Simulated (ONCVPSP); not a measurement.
Configuration tests for lutetium (Lu) (ONCV)

ONCVPSP 4.0.1 input, shortened (lines: element, Z, core and valence counts, functional; n l f; lmax; l rc ep ncon nbas qcut; lloc lpopt rc5 dvloc0; l nproj debl; icmod fcfact rcfact), PBE, fully relativistic:

```
  Lu 71.00    9    5        4      upf
    1    0    2.00
    2    0    2.00
    2    1    6.00
    3    0    2.00
    3    1    6.00
    3    2   10.00
    4    0    2.00
    4    1    6.00
    4    2   10.00
    4    3   14.00
    5    0    2.00
    5    1    6.00
    5    2    1.00
    6    0    1.00
    3
    0    1.75    0.00    4    7    6.90
    1    1.75    0.00    3    8    6.70
    2    2.45    0.00    3    8    5.90
    3    1.25    0.00    3    7   12.70
    3    5    1.25    0.00
    0    2    2.20
    1    3    0.60
    2    2    3.10
    3    0    1.20
    4    0.75    0.00
```

Open shells are filled in proportion to 2j + 1.

In the p channel the program set the typed energies aside and used -1.338, 0.250, 0.850 Ha (j = l + 1/2; the other j can differ).

Energies are relative to the spin-unpolarised reference configuration 4f14 5s2 5p6 5d1 6s1; without spin polarisation the order of configurations can differ from experiment. The f channel is local and has no spin–orbit splitting in the pseudo-atom.

| valence configuration | charge | ΔE all-electron (eV) | error AE − PS (meV) |
| --- | --- | --- | --- |
| 4f14 5s2 5p6 5d1 6s2 | 0 | -7.369 | -1.6 |
| 4f14 5s2 5p6 5d1 6s0 | +2 | 13.279 | -0.2 |
| 4f14 5s2 5p6 5d0 6s0 | +3 | 33.227 | +1.1 |
| 4f13 5s2 5p6 5d1 6s2 | +1 | 10.055 | +92 |

Levels in the configuration 4f13 5s2 5p6 5d1 6s2:

| level | all-electron (eV) | pseudo (eV) |
| --- | --- | --- |
| 4f j=7/2 | -25.309 | -25.777 |
| 4f j=5/2 | -26.911 | -25.777 |
| 5s j=1/2 | -74.305 | -74.695 |
| 5p j=3/2 | -41.860 | -42.050 |
| 5p j=1/2 | -49.263 | -49.550 |
| 5d j=5/2 | -10.559 | -10.518 |
| 5d j=3/2 | -11.107 | -11.064 |
| 6s j=1/2 | -11.703 | -11.726 |

Note: ghosts flagged at negative energy: s at -366.8 eV; GHOST(+) flagged for p3/2 at 62.0 eV, p1/2 at 106.9 eV, d5/2 at 241.9 eV, d3/2 at 253.3 eV. A true bound ghost makes a file unfit for plane-wave use. The potential misses its own reference levels by up to 0.9 eV.

The ONCVPSP run behind this took 16 s on one thread (processor not recorded).
